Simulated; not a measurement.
`FC[SiH2][SiH3]` + `[OH][Al]([OH])[SiH3]` → `FC[SiH]([SiH3])[SiH3]` + `[OH][AlH][OH]`  (redistribution)

Gas-phase electronic energies from the program, PBE0-D4/def2-TZVP geometries. CBS: MP2 limit from def2 TZ/QZ plus the TZ coupled-cluster correction, frozen cores. This one scheme is used for every species. Functionals use def2-TZVPP. B3LYP here is the variant with VWN-RPA as its local correlation; programs differ in this. One conformer a species, not always the lowest.

Task: Is it downhill or uphill in electronic energy at CCSD(T)/CBS, and by how much? (Estimate.)

Result: the program gave: Nearly level: ΔE = +0.01 eV.

Task: What do these levels give: PBE-D4, r2SCAN-D4, B3LYP-D4, ωB97X-V, ωB97M-V, B2PLYP, r2SCAN, B3LYP, HF/def2-TZVPP, SCS-MP2/def2-TZVPP, CCSD/def2-TZVPP, MP2/CBS(def2)? (Estimate.)

Result: Computed: PBE-D4 0.01, r2SCAN-D4 0.00, B3LYP-D4 0.00, ωB97X-V 0.02, ωB97M-V 0.00, B2PLYP 0.04, r2SCAN 0.01, B3LYP 0.07, HF/def2-TZVPP 0.08, SCS-MP2/def2-TZVPP 0.01, CCSD/def2-TZVPP 0.04, MP2/CBS(def2) -0.02 eV.

Largest T1 diagnostic among the species: 0.013.

The D4 term adds −0.07 eV with B3LYP and −0.04 eV with PBE0; it sums over pairs of atoms, weighted by their polarisabilities, and B3LYP, whose exchange is more repulsive, gets the larger term. In def2-TZVPP, CCSD(T) changes the Hartree–Fock value by −0.06 eV (the triples alone add −0.01 eV) and MP2 changes it by −0.10 eV.

Wall-clock times of runs on species here (6 to 14 atoms): PBE-D4/def2-TZVPP single point (4 runs), 0.45 to 3.2 s each on 2 to 4 threads, plus one NVIDIA H100 GPU for one of the runs; PBE0-D4/def2-TZVP vibrational analysis (2 runs), 11 s to 2.3 min each on 2 to 4 threads. They ran on various AMD EPYC, Arm Neoverse and Intel Xeon processors. The hosts and some GPUs were shared with other jobs. The program was a development build.
